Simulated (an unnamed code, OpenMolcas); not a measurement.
## Errors in the atomisation enthalpy at 298 K

8 molecules holding Si, Ge, B, Al, Ga, P or As; the atomisation enthalpy at 298 K in kJ/mol, computed less measured. Shapes, held fixed at every level: PBE0-D4/def2-TZVP. Flexible molecules stand in one conformer, not always the lowest. Thermal terms are harmonic and unscaled (PBE0-D4/def2-TZVP); the spin-orbit lowering of the free atoms is taken from their spectra. Programs: unnamed code, OpenMolcas 26.06. Measured values: CRC Handbook of Chemistry and Physics, NIST-JANAF tables.

Levels: A = HF/def2-TZVPP; B = PBE-D4/def2-TZVPP; C = B3LYP/6-31G* (Cartesian functions); D = MP2/def2-TZVPP.

```json
{"molecule": "HBS (hydrogen boron sulfide)", "from tabulated heats": "1015", "A": "-263", "B": "+32", "C": "-6", "D": "+5"}
{"molecule": "SiO2 (silicon dioxide molecule)", "from tabulated heats": "1254", "A": "-619", "B": "+31", "C": "-125", "D": "+25"}
{"molecule": "B(BO)O (diboron dioxide)", "from tabulated heats": "2095", "A": "-632", "B": "+106", "C": "+1", "D": "+72"}
{"molecule": "BBr2F (dibromofluoroborane)", "from tabulated heats": "1388", "A": "-375", "B": "+55", "C": "-28", "D": "+44"}
{"molecule": "BCl3 (boron trichloride)", "from tabulated heats": "1337", "A": "-334", "B": "+64", "C": "-46", "D": "+40"}
{"molecule": "SiH2Cl2 (dichlorosilane (DCS))", "from tabulated heats": "1449", "A": "-353", "B": "-12", "C": "-88", "D": "-19"}
{"molecule": "PH2(PH2) (diphosphine)", "from tabulated heats": "1484", "A": "-508", "B": "+10", "C": "-37", "D": "-104"}
{"molecule": "Si(CH3)F3 (methyltrifluorosilane)", "from tabulated heats": "3292", "A": "-782", "B": "+60", "C": "-43", "D": "+62"}
```

Q: Which level does best on this set, which worst, and which err to one side?

A: 
```tsv
level	kind	mean error	mean absolute error	worst case
HF/def2-TZVPP	Hartree–Fock	-483.2	483.2	Si(CH3)F3
PBE-D4/def2-TZVPP	GGA	+43.2	46.2	B(BO)O
B3LYP/6-31G* (Cartesian functions)	global hybrid	-46.5	46.8	SiO2
MP2/def2-TZVPP	perturbation theory	+15.6	46.4	PH2(PH2)
```

On this set PBE-D4/def2-TZVPP has the smallest mean absolute error and HF/def2-TZVPP the largest. HF/def2-TZVPP is too low in 8 of 8; PBE-D4/def2-TZVPP is too high in 7 of 8; B3LYP/6-31G* (Cartesian functions) is too low in 7 of 8; MP2/def2-TZVPP is too high in 6 of 8. The heats of SiH2Cl2 (dichlorosilane (DCS)), PH2(PH2) (diphosphine) come from older tables and can be uncertain by 10 kJ/mol or more. Heats of the atoms come from ATcT where it has them, that of boron, 570 kJ/mol, from recent work. The levels differ in basis as well as in method. With so many references in doubt the order of the levels isn't settled. The tabulated values of HBS, SiO2, B(BO)O, BBr2F, Si(CH3)F3 are in doubt (older tables, estimates, or at odds with other calculations) and kept here. Over the 3 molecules whose values aren't doubted the mean absolute errors are A 398.3; B 28.7; C 57.0; D 54.3. The smallest two are near a tie. Hartree–Fock lacks correlation and underbinds. Correlated wave functions converge slowly with the basis. Relativity is left out for Br. Outer-core shells of Br are correlated, in sets that cover them unevenly. The set is small.

Timing: timed runs behind this, on various AMD EPYC, Arm Neoverse and Intel Xeon processors (where recorded). Among them: PBE-D4/def2-TZVPP single point in the unnamed code (8 runs, 3 to 8 atoms), 0.55 to 1.8 s each on 2 to 4 threads; PBE0-D4/def2-TZVP vibrational analysis in the unnamed code (8 runs, 3 to 8 atoms), 7 to 71 s each on 2 to 4 threads. Each time covers all that its run computed. Some hosts were shared, so the times are rough. The unnamed code was a development build.
